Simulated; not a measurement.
# Redistribution: CHCl2F + CH3I → CHCl2I + CH3F

Species: CHCl2F (dichlorofluoromethane) `FC(Cl)Cl`, singlet; CH3I (methyl iodide) `CI`, singlet; CHCl2I (dichloroiodomethane) `ClC(Cl)I`, singlet; CH3F (fluoromethane) `CF`, singlet. The partners trade F for I; both sit on C, so the bond types are kept.

Shapes, held fixed at every level: PBE0-D4/def2-TZVP. Programs: an electronic-structure code. The zero-point and thermal change to 298 K, harmonic and unscaled (PBE0-D4/def2-TZVP), is +1.0 kJ/mol.

```json
{"level": "HF/def2-TZVPP", "kind": "Hartree–Fock", "ΔH(298 K) (kJ/mol)": "+53.7", "less CCSD(T)/def2-TZVPP": "+10.0", "core time (sum over the molecules)": "–"}
{"level": "B3LYP-D4/def2-TZVPP", "kind": "global hybrid", "ΔH(298 K) (kJ/mol)": "+40.6", "less CCSD(T)/def2-TZVPP": "-3.1", "core time (sum over the molecules)": "21 s"}
{"level": "BHLYP-D4/def2-TZVPP", "kind": "global hybrid", "ΔH(298 K) (kJ/mol)": "+42.2", "less CCSD(T)/def2-TZVPP": "-1.5", "core time (sum over the molecules)": "16 s"}
{"level": "r2SCAN0-D4/def2-TZVPP", "kind": "global hybrid", "ΔH(298 K) (kJ/mol)": "+50.2", "less CCSD(T)/def2-TZVPP": "+6.5", "core time (sum over the molecules)": "25 s"}
{"level": "wB97M-V/def2-TZVPP", "kind": "range-separated hybrid", "ΔH(298 K) (kJ/mol)": "+47.5", "less CCSD(T)/def2-TZVPP": "+3.8", "core time (sum over the molecules)": "49 s"}
{"level": "wB97X-V/def2-TZVPP", "kind": "range-separated hybrid", "ΔH(298 K) (kJ/mol)": "+47.4", "less CCSD(T)/def2-TZVPP": "+3.7", "core time (sum over the molecules)": "45 s"}
{"level": "CCSD/def2-SVP", "kind": "coupled cluster or CI", "ΔH(298 K) (kJ/mol)": "+50.7", "less CCSD(T)/def2-TZVPP": "+7.0", "core time (sum over the molecules)": "–"}
{"level": "CCSD(T)/def2-TZVPP", "kind": "coupled cluster or CI", "ΔH(298 K) (kJ/mol)": "+43.7", "less CCSD(T)/def2-TZVPP": "0.0", "core time (sum over the molecules)": "2 min"}
```

The highest level, CCSD(T)/def2-TZVPP, gives ΔH(298 K) = +43.7 kJ/mol; the levels span +40.6 to +53.7. The column of differences is taken from that level and isn't an error. No measured value is set beside it here. For atoms past krypton def2 sets carry core potentials with scalar relativity. Correlated rows may include outer-core shells of I, which these sets cover unevenly. Core time is wall time times threads, on shared x86 and Arm servers, and rough.

Cost: 32 timed runs behind this (inputs of 5 atoms) took 0.25 to 50 s of wall time each (median 2.5 s), on 2 to 4 threads of Arm Neoverse V1 (where recorded). Among them: CCSD(T)/def2-SVP single point (4 runs), 0.25 to 2.2 s each; BHLYP-D4/def2-TZVPP single point (4 runs), 0.6 to 3 s each; r2SCAN0-D4/def2-TZVPP single point (4 runs), 1.2 to 5 s each; wB97X-V/def2-TZVPP single point (4 runs), 1.8 to 6.5 s each; CCSD(T)/def2-TZVPP single point (4 runs), 1.5 to 27 s each; PBE0-D4/def2-TZVP vibrational analysis (4 runs), 7.5 to 50 s each. The times give a sense of scale, and aren't a controlled comparison. Some hosts were shared, so the times are rough. The program was a development build.
